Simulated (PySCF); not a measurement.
Method used: core-valence-separated Tamm–Dancoff BHandHLYP/aug-pcX-1 (pcseg-1 on H) in PySCF, non-relativistic, gas phase, PBE0-D3(BJ)/def2-SVP geometry. No empirical shift is added; at this level the pattern usually sits a few eV under experiment.

Main lines of an unknown, eV (oscillator strength): C K: 281.9 (0.063), 282.4 (0.045), 285.0 (0.077), 285.4 (0.009), 286.2 (0.030); O K: 529.1 (0.040), 532.3 (0.018), 534.0 (0.007), 535.0 (0.010), 535.1 (0.022). Listed: the first five lines at most of each edge with a tenth or more of its strongest line's intensity; roots within 0.03 eV on the same or equivalent atoms are summed. Only the lowest roots were sought, and the top ones are left out.

Problem. Which candidate gives them?
A. `C(C(OCC)=O)=C`
B. `O=C1CCCCO1`
C. `CO/C=C\CC=O`
D. `C=COC(=O)CC`

Solution. A. 

- `C=CC(=O)OCC`: C K: 281.9 (0.063), 282.4 (0.045), 285.0 (0.077), 285.4 (0.009), 286.2 (0.030); O K: 529.1 (0.040), 532.3 (0.018), 534.0 (0.007), 535.0 (0.010), 535.1 (0.022). First C line listed at 281.9 eV, hole on the terminal =CH2 carbon (1s→π*); first O line listed at 529.1 eV, hole on the ester carbonyl oxygen (1s→π*).
- `O=C1CCCCO1`: C K: 285.1 (0.085), 285.6 (0.009), 285.7 (0.015), 285.7 (0.014), 286.1 (0.016); O K: 529.3 (0.045), 533.0 (0.019), 534.6 (0.017), 534.6 (0.006), 534.9 (0.009). First C line listed at 285.1 eV, hole on the ester carbonyl carbon (1s→π*); first O line listed at 529.3 eV, hole on the ester carbonyl oxygen (1s→π*).
- `C=COC(=O)CC`: C K: 282.8 (0.056), 284.2 (0.068), 285.1 (0.087), 285.7 (0.009), 286.0 (0.015); O K: 529.5 (0.046), 533.5 (0.019), 534.5 (0.009). First C line listed at 282.8 eV, hole on the terminal =CH2 carbon (1s→π*); first O line listed at 529.5 eV, hole on the ester carbonyl oxygen (1s→π*).
- `CO/C=C\CC=O`: C K: 283.1 (0.053), 283.2 (0.081), 284.3 (0.068), 285.7 (0.012), 285.9 (0.014); O K: 528.5 (0.052), 533.5 (0.012), 534.3 (0.015), 534.6 (0.006). First C line listed at 283.1 eV, hole on the alkene CH carbon (1s→π*); first O line listed at 528.5 eV, hole on the aldehyde oxygen (1s→π*).

One conformer each; other structures than these candidates weren't tested.

Shape of the structure used: `[CH2:1]=[CH:2][C:3](=[O:4])[O:5][CH2:6][CH3:7]`: C1–C2–C3–O4 0°, C2–C3–O5–C6 180°, C3–O5–C6–C7 180°.

Time and hardware: 4 timed runs behind this (inputs of 15 atoms) took 24 to 80 s of wall time each, on one thread of Intel Xeon Platinum 8581C (where recorded). Some hosts were shared with other jobs, which can slow a run.
